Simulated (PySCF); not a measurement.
Numbering as in the mapped SMILES `[CH3:1][CH2:2][c:3]1[cH:4][cH:5][n+:6]([GaH3-:7])[cH:8][cH:9]1`; H(Xn) means a hydrogen on atom n.

Geometry: PBE0-D3(BJ)/def2-SVP; GIAO shifts from PySCF 2.14, gas phase, non-relativistic, averaged over equivalent atoms.

At PBE0/pcSseg-1 (237 basis functions, 41 s wall time on 1 thread of an Arm Neoverse V2, shared host):
| atoms | δ (ppm) |
| --- | --- |
| C3 | 163.8 |
| C5/C8 | 155.0 |
| C4/C9 | 129.8 |
| C2 | 33.1 |
| C1 | 20.3 |
| N6 | 292.7 |
| Ga7 | 219.7 |
| H(C5)/H(C8) | 8.77 |
| H(C4)/H(C9) | 7.27 |
| H(Ga7) | 4.68 |
| H(C2) | 2.56 |
| H(C1) | 1.22 |

Referencing at the same level of theory: TMS for $^{13}$C (184.41 ppm), $^{1}$H (31.27 ppm); NH3 for $^{15}$N (265.67 ppm); $^{71}$Ga (1710.18 ppm) against GaH4-.

**Question.** Estimate the result of repeating the calculation with wB97X-D/pcSseg-1.

**Answer.** 
```json
{"atoms": "C3", "δ at wB97X-D/pcSseg-1": "166.0", "change": "+2.2"}
{"atoms": "C5/C8", "δ at wB97X-D/pcSseg-1": "156.7", "change": "+1.7"}
{"atoms": "C4/C9", "δ at wB97X-D/pcSseg-1": "130.5", "change": "+0.7"}
{"atoms": "C2", "δ at wB97X-D/pcSseg-1": "32.2", "change": "-0.9"}
{"atoms": "C1", "δ at wB97X-D/pcSseg-1": "20.2", "change": "-0.1"}
{"atoms": "N6", "δ at wB97X-D/pcSseg-1": "291.1", "change": "-1.6"}
{"atoms": "Ga7", "δ at wB97X-D/pcSseg-1": "223.7", "change": "+4.0"}
{"atoms": "H(C5)/H(C8)", "δ at wB97X-D/pcSseg-1": "8.77", "change": "+0.00"}
{"atoms": "H(C4)/H(C9)", "δ at wB97X-D/pcSseg-1": "7.29", "change": "+0.02"}
{"atoms": "H(Ga7)", "δ at wB97X-D/pcSseg-1": "4.65", "change": "-0.03"}
{"atoms": "H(C2)", "δ at wB97X-D/pcSseg-1": "2.52", "change": "-0.04"}
{"atoms": "H(C1)", "δ at wB97X-D/pcSseg-1": "1.23", "change": "+0.01"}
```

Scale: $^{13}$C (σ = 184.54 ppm) and $^{1}$H (σ = 31.38 ppm) against TMS; $^{15}$N (σ = 263.98 ppm) against NH3; GaH4- for $^{71}$Ga (σ = 1714.23 ppm) (reference shieldings calculated alike).

The largest change is at Ga7 (Ga bonded to N, 3 H). Cost: 237 basis functions, 57 s wall time on 1 thread of an Arm Neoverse V2, shared host. The order of the carbon signals is the same at both levels.

Relativistic effects, spin–orbit coupling among them, are left out; they matter for Ga and for the light atoms bonded to it. Experimental scales use liquid or dissolved standards, which lie at an offset from isolated NH3 (liquid NH3: subtract about 20 ppm). Unscaled 15N shifts of sp2 nitrogen come out 20 to 40 ppm too high even then.
